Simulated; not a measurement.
A set of 12 reactions (redistribution), with CCSD(T)/CBS values in kJ/mol:

| reaction | ΔE |
| --- | --- |
| `[SiH3]C=S` + `O[Si@H]1S[C@H]1F` → `O[SiH2]C=S` + `FC1[SiH2]S1` | 4.3 |
| `C[Si@@H](O)O[Si@H](O)Cl` + `O[SiH](F)O[SiH2]Cl` → `C[Si@H](O)O[Si@@H](O)F` + `O[SiH](Cl)O[SiH2]Cl` | -0.1 |
| `[NH2][In]([NH2])[OH]` + `C[S][GeH2][Cl]` → `[NH2][In]([NH2])[Cl]` + `C[S][GeH2][OH]` | -44.5 |
| `C=[CH][GeH2][SiH3]` + `C[NH][SnH2][F]` → `C[NH][GeH2][SiH3]` + `C=[CH][SnH2][F]` | 12.7 |
| `BN([SiH3])[SiH3]` + `C[C@H]1C[Si@H]1Cl` → `B[C@H]1C[Si@H]1Cl` + `CN([SiH3])[SiH3]` | 116.8 |
| `O[SiH2]OP` + `C[SiH](F)BS` → `PBS` + `C[SiH](F)O[SiH2]O` | -189.4 |
| `[AlH2][SiH2][SiH2]Cl` + `NN([SiH3])[SiH3]` → `N[SiH2][SiH2]Cl` + `[AlH2][N]([SiH3])[SiH3]` | -297.2 |
| `B[O][AlH][BH2]` + `[SiH3]OCCS` → `BOCCS` + `[BH2][AlH][O][SiH3]` | -28.5 |
| `N[BH][GeH]([OH])[F]` + `[SH][GeH3]` → `[OH][GeH]([F])[SH]` + `N[BH][GeH3]` | -1.1 |
| `CNB(C)O` + `N[SiH]1BO1` → `CNB(C)N` + `O[SiH]1BO1` | -5.7 |
| `[Cl][Ga]([Cl])[Br]` + `[CH3][Mo]([NH2])(=[S])=[S]` → `[NH2][Ga]([Cl])[Br]` + `[CH3][Mo](=[S])(=[S])[Cl]` | 7.7 |
| `OBN[SiH3]` + `C[Se][GeH3]` → `[SiH3][Se][GeH3]` + `CNBO` | 8.2 |

Isolated molecules relaxed with PBE0-D4/def2-TZVP; ΔE leaves out vibrations. CCSD(T)/CBS is the MP2 limit (def2-TZVPP, def2-QZVPP) plus CCSD(T) − MP2 in def2-TZVPP, frozen cores. DFT in def2-TZVPP. B3LYP here is the variant with VWN-RPA as its local correlation; programs differ in this. Elements past krypton have def2 core potentials. For Br, Ga, Ge, In, Mo, Se, Sn outer-core shells are correlated without core-valence functions, which leaves a few kJ/mol of doubt a bond. Scalar relativity is left out up to krypton. One conformer a species, not always the lowest. Close contacts that the SMILES don't draw, and that count in the energies: Cl···Al 2.53 Å in `[AlH2][SiH2][SiH2]Cl`.

**Question.** Give the mean, mean absolute and largest difference (level minus CCSD(T)/CBS, kJ/mol) for: PBE-D4, r2SCAN-D4, PBE0-D4, B3LYP-D4, ωB97X-V, PBE0, HF/def2-TZVPP, MP2/def2-TZVPP, SCS-MP2/def2-TZVPP, CCSD/def2-TZVPP, HF/def2-QZVPP, MP2/def2-QZVPP, SCS-MP2/def2-QZVPP, MP2/CBS(def2). (Estimate.)

**Answer.** Computed: 
```json
{"level": "PBE-D4", "mean": "3.9", "mean absolute": "7.7", "largest": "42.6"}
{"level": "r2SCAN-D4", "mean": "0.2", "mean absolute": "3.7", "largest": "12.6"}
{"level": "PBE0-D4", "mean": "1.9", "mean absolute": "5.9", "largest": "29.3"}
{"level": "B3LYP-D4", "mean": "1.8", "mean absolute": "2.8", "largest": "9.0"}
{"level": "ωB97X-V", "mean": "2.3", "mean absolute": "3.8", "largest": "14.3"}
{"level": "PBE0", "mean": "2.0", "mean absolute": "5.9", "largest": "29.1"}
{"level": "HF/def2-TZVPP", "mean": "-1.2", "mean absolute": "7.7", "largest": "-26.3"}
{"level": "MP2/def2-TZVPP", "mean": "-3.1", "mean absolute": "3.9", "largest": "-16.0"}
{"level": "SCS-MP2/def2-TZVPP", "mean": "-1.6", "mean absolute": "3.2", "largest": "-11.9"}
{"level": "CCSD/def2-TZVPP", "mean": "0.3", "mean absolute": "2.2", "largest": "7.3"}
{"level": "HF/def2-QZVPP", "mean": "-1.5", "mean absolute": "7.7", "largest": "-29.3"}
{"level": "MP2/def2-QZVPP", "mean": "-3.5", "mean absolute": "4.2", "largest": "-19.6"}
{"level": "SCS-MP2/def2-QZVPP", "mean": "-2.0", "mean absolute": "3.5", "largest": "-15.9"}
{"level": "MP2/CBS(def2)", "mean": "-3.6", "mean absolute": "4.4", "largest": "-21.0"}
```

The largest T1 diagnostic in the set is 0.025, for `[CH3][Mo](=[S])(=[S])[Cl]` (customary mark 0.02).

CCSD(T)/CBS is a level of theory with its own doubt, and the functionals carry their triple-zeta basis error, so these figures describe this set and don't rank the functionals.

Wall-clock times of runs on species here (4 to 14 atoms): PBE-D4/def2-TZVPP single point (48 runs), 0.7 to 12 s each on 2 to 4 threads, plus one NVIDIA H100 GPU for 4 of the runs; r2SCAN-D4/def2-TZVPP single point (48 runs), 1.1 to 16 s each on 2 to 4 threads, plus one NVIDIA H100 GPU for 4 of the runs; B3LYP-D4/def2-TZVPP single point (48 runs), 1.1 to 17 s each on 2 to 4 threads, plus one NVIDIA H100 GPU for 4 of the runs; MP2/def2-QZVPP single point (48 runs), 3.2 to 57 s each on 2 to 4 threads, plus one NVIDIA H100 GPU for 4 of the runs; PBE0-D4/def2-TZVP relaxation (48 runs), 7.5 s to 5.6 min each on 2 to 4 threads, plus one NVIDIA H100 GPU for 4 of the runs; PBE0-D4/def2-TZVP vibrational analysis (37 runs), 33 s to 7.2 min each on 2 to 4 threads. They ran on various AMD EPYC, Arm Neoverse and Intel Xeon processors (where recorded). Some hosts and some GPUs were shared with other jobs. The program was a development build.
